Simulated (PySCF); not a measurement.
In2(mu-Cl)2(Me)4 (C4H12Cl2In2), SMILES [Cl][In]([CH3])[CH3].[CH3][In]([CH3])[Cl] (of the two monomers; the molecule is their bridged dimer), neutral, multiplicity 1.

The structure is a stationary point at PBE0-D3(BJ)/def2-SVP. The isomer is the one that the SMILES or the coordinates give; other isomers of the formula were not compared. The def2 effective core potentials stand for the cores of In; spin–orbit coupling is left out.

These are CAM-B3LYP/def2-SVP (PySCF) values and carry that method's errors.

```
Quantity                                                                                                          Result
---------------------------------------------------------------------------------------------  -------------------------
total energy                                                                                         -1459.91749 hartree
highest occupied level                                                                                          -8.65 eV
lowest empty level                                                                                               0.70 eV
orbital gap                                                                                                      9.36 eV
dipole moment                                                                                                  0.111 e·Å
quadrupole, principal values (traceless, Buckingham form, about the centre of nuclear charge)    -9.30, -4.70, 14.00 D·Å
mean static polarisability                                                                        127.2 bohr³ (18.85 Å³)
polarisability, principal values                                                               102.1, 138.7, 140.9 bohr³
```
